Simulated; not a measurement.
Task: The mean radii <r> (bohr) of the occupied orbitals of an atom or ion are listed with their occupations. Method: scalar-relativistic Kohn-Sham, BLYP, spin-unpolarised, spherical densities, finite nucleus; Fermi nuclear charge, rms radius of each element as measured or else 0.836 A^(1/3) + 0.57 fm; computed with a radial shooting solver on a logarithmic mesh with Libxc functionals.

orbital  occ.      <r>
1s          2  0.01529
2s          2  0.06432
2p          6  0.05883
3s          2   0.1659
3p          6   0.1685
3d         10   0.1528
4s          2   0.3625
4p          6   0.3871
4d         10   0.4041
4f         13   0.4118
5s          2   0.7785
5p          6   0.8787
5d         10    1.077
6s          2    1.794
6p          3    2.181

Name the element and its charge.

Result: Z = 85, astatine, charge +3: At3+ in [Xe] 4f13 5d10 6s2 6p3. The 1s radius gives Z: for a bare nucleus <r> = (2 gamma + 1)/(2Z) with gamma = sqrt(1 - (Z/c)^2), 0.01511 bohr for Z = 85, and screening makes it slightly larger (0.01529 here). The occupations add up to 82, and the charge is Z minus that.

The run behind this took 0.16 s of wall time on one thread (processor not recorded).
